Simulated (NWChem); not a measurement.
```
                    SMILES   formula       geometry optimised at
-  -----------------------  --------  --------------------------
A              C=C/C=C/C#N     C5H5N  B3LYP/6-31G* (spherical d)
B  [OH][Sn]([CH3])([F])[F]  CH4F2OSn               PBE0/def2-SVP
C      [Cl][SnH]([OH])[Cl]  SnH2OCl2               PBE0/def2-SVP
D                   S[Se]I     HSeSI               PBE0/def2-SVP
```

### Question
Rank by dipole moment, lowest first, as NWChem gives it at LC-BLYP (range parameter 0.33 per bohr)/def2-SVP; def2 core potentials past Kr. Flexible species stand in one conformer each, which need not be the lowest.

### Answer
C (0.90 D), D (1.35 D), B (2.69 D), A (4.40 D)
